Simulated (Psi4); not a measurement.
Here is a job for Psi4.
```
memory 2 GB

molecule {
-1 1
C    -0.45183681    0.10092825    0.01790786
N     0.72065463   -0.16097496   -0.02856204
H    -1.37137547   -0.66351356    0.09251009
H    -0.96218607    1.18476876   -0.00002295
}

set {
  basis def2-svp
}

energy('b3lyp')
print_variables()
```

Predict the total energy from B3LYP/def2-SVP (Psi4).

-93.9032 Eh

What nuclear repulsion energy does B3LYP/def2-SVP give?

27.5032 Eh

What number of basis functions does B3LYP/def2-SVP give?

38

A gas-phase anion may not be bound at this level; its values then depend on the basis.
